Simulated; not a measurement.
Results of a calculation; reference values are marked as such.
The terbium ion Tb44+, 21 electrons, occupied as [Ar] 3d3. Level of theory: scalar-relativistic Kohn-Sham, BLYP, spin-polarised, spherical densities, point nucleus; open shells are filled with parallel spins first (spin-orbit coupling, left out, can overturn this in heavy ions) (a radial shooting solver on a logarithmic mesh with Libxc functionals).

Unscreened Slater integrals over Kohn-Sham orbitals (eV). They are taken over the spin-up orbitals.

F0(3d,3d): 125.25
F2(3d,3d): 64.700
F4(3d,3d): 41.843
F0(3d,3p): 115.97
F2(3d,3p): 55.725
G1(3d,3p): 59.211
G3(3d,3p): 39.712
F0(3d,3s): 114.57
G2(3d,3s): 45.168
F0(3d,2p): 158.67
F2(3d,2p): 47.976
G1(3d,2p): 44.912
G3(3d,2p): 25.890
F0(3p,3p): 110.59
F2(3p,3p): 55.471
F0(3p,3s): 109.27
G1(3p,3s): 70.957
F0(3p,2p): 146.66
F2(3p,2p): 37.027
G0(3p,2p): 14.768
G2(3p,2p): 16.267
F0(3s,3s): 108.26
F0(3s,2p): 141.93
G1(3s,2p): 14.510
F0(2p,2p): 308.85
F2(2p,2p): 146.32

Derived for the open shells (J is the average intra-shell exchange parameter used in DFT+U). 3d: Racah B = F2/49 - 5 F4/441 = 0.8460 eV, C = 35 F4/441 = 3.321 eV, C/B = 3.93, F4/F2 = 0.647, J = (F2 + F4)/14 = 7.610 eV.

Run time: the calculation behind this needed 0.17 s (wall time) on one thread (processor not recorded).
